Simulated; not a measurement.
Task: Method: scalar-relativistic Kohn-Sham, SCAN, spin-unpolarised, spherical densities, finite nucleus; meta-GGA in the generalised Kohn-Sham scheme; Fermi nuclear charge, rms radius of each element as measured or else 0.836 A^(1/3) + 0.57 fm; computed with a radial shooting solver on a logarithmic mesh with Libxc functionals. Each species is in its NIST ground configuration. Rank Db3+, V3+, Ta3+, Nb3+ by mean radius of the outermost orbital (bohr), largest first.

Result: Db3+ 2.03, Ta3+ 1.83, Nb3+ 1.70, V3+ 1.18.

Cost: 8 timed runs behind this took 0.07 to 0.18 s of wall time each (median 0.11 s), on one thread (processor not recorded).
